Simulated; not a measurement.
Compare A (`S/C=[CH]\[GeH3]`) with its isomer B (`C=[C](S)[GeH3]`).

Calculated with an electronic-structure code (gas phase, PBE0-D4/def2-TZVP geometries, no zero-point term in ΔE). CCSD(T)/CBS is the MP2 limit (def2-TZVPP, def2-QZVPP) plus CCSD(T) − MP2 in def2-TZVPP, frozen cores. DFT in def2-TZVPP. B3LYP here is the variant with VWN-RPA as its local correlation; programs differ in this. For Ge outer-core shells are correlated without core-valence functions, which leaves a few kJ/mol of doubt a bond. Scalar relativity is left out up to krypton. Each species was taken in one conformer, which may not be the lowest.

Problem. Which isomer does CCSD(T)/CBS put lower? Give the gap. (Estimate.)

Solution. The calculation gave: B, by 0.9 kcal/mol.

Problem. Give E(B) − E(A) in kcal/mol with ωB97M-V, B3LYP-D4, CCSD/def2-TZVPP, PBE0-D4, B2PLYP, B3LYP, PBE-D4. (An estimate is asked.)

Solution. Computed: ωB97M-V -0.6, B3LYP-D4 -0.5, CCSD/def2-TZVPP -0.8, PBE0-D4 -0.4, B2PLYP -0.6, B3LYP -0.3, PBE-D4 -0.2. None reverses the order clearly.

Largest T1 diagnostic: 0.012.

Wall times of runs on species here (10 atoms): PBE-D4/def2-TZVPP single point (2 runs), 2 to 2.4 s each; PBE0-D4/def2-TZVP vibrational analysis, 1.8 min. They ran on 4 threads of Arm Neoverse V2 or Intel Xeon at 2.8 GHz. The hosts were shared, and the program was a development build.
